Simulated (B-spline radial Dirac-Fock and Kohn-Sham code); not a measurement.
**X-ray form factors of berkelium in several charge states**

Level of theory: configuration-average Dirac-Fock orbitals; an atomic code on a B-spline grid.

Configurations: Bk⁴⁸⁺ [Kr] 4d10 4f3; Bk⁴⁹⁺ [Kr] 4d10 4f2; Bk⁵²⁺ [Kr] 4d9; Bk⁵³⁺ [Kr] 4d8; Bk⁵⁶⁺ [Kr] 4d5; Bk⁵⁷⁺ [Kr] 4d4. The first column is f₀ of Bk⁴⁸⁺, the others are differences from it.

```
s (Å⁻¹)   Bk⁴⁸⁺  Δ Bk⁴⁹⁺  Δ Bk⁵²⁺  Δ Bk⁵³⁺  Δ Bk⁵⁶⁺  Δ Bk⁵⁷⁺
      0  49.000   -1.000   -4.000   -5.000   -8.000   -9.000
    0.1  48.819   -0.992   -3.968   -4.960   -7.936   -8.928
    0.2  48.281   -0.968   -3.873   -4.840   -7.745   -8.715
    0.3  47.405   -0.929   -3.720   -4.647   -7.437   -8.369
    0.4  46.220   -0.877   -3.514   -4.388   -7.023   -7.906
    0.5  44.762   -0.815   -3.265   -4.074   -6.521   -7.343
    0.7  41.213   -0.667   -2.676   -3.331   -5.331   -6.009
    0.9  37.156   -0.508   -2.037   -2.526   -4.037   -4.555
    1.1  32.988   -0.356   -1.427   -1.757   -2.796   -3.158
    1.4  27.217   -0.172   -0.681   -0.820   -1.280   -1.448
```

Values without a named source are computed, but for edge energies of neutral atoms, which are taken from tables.
